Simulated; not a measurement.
Lr III, configuration [Rn] 5f14 7s1 (the NIST ground configuration). All-electron calculation, scalar-relativistic Kohn-Sham, LDA (Slater exchange, Perdew-Wang correlation), spin-unpolarised, spherical densities, finite nucleus; Fermi nuclear charge, rms radius 5.95 fm (estimated from 0.836 A^(1/3) + 0.57 fm). Program: a radial shooting solver on a logarithmic mesh with Libxc functionals. Some entries of the table are withheld. Estimate them.

orbital  occ.  eigenvalue (hartree)  <1/r> (bohr^-1)
1s          2             -5646.697            152.9
2s          2             -1105.414            36.12
2p          6             -876.1725            27.98
3s          2             -289.2212            13.13
3p          6             -227.1572            10.89
3d         10             -182.4367            9.951
4s          2             -78.72655            5.760
4p          6             -58.55302            4.886
4d         10             -41.52062            4.400
4f         14             -24.61851            4.059
5s          2             -18.90236            2.691
5p          6                   (1)            2.263
5d         10              -6.41943              (2)
6s          2              -3.21908            1.139
6p          6              -1.71152           0.8648
5f         14                   (3)            1.349
7s          1              -0.68370           0.4228

Answer. 
(1) 5p eigenvalue (hartree): -12.34593
(2) 5d <1/r> (bohr^-1): 1.905
(3) 5f eigenvalue (hartree): -1.04822

The calculation behind this took 0.19 s of wall time on one thread (processor not recorded).
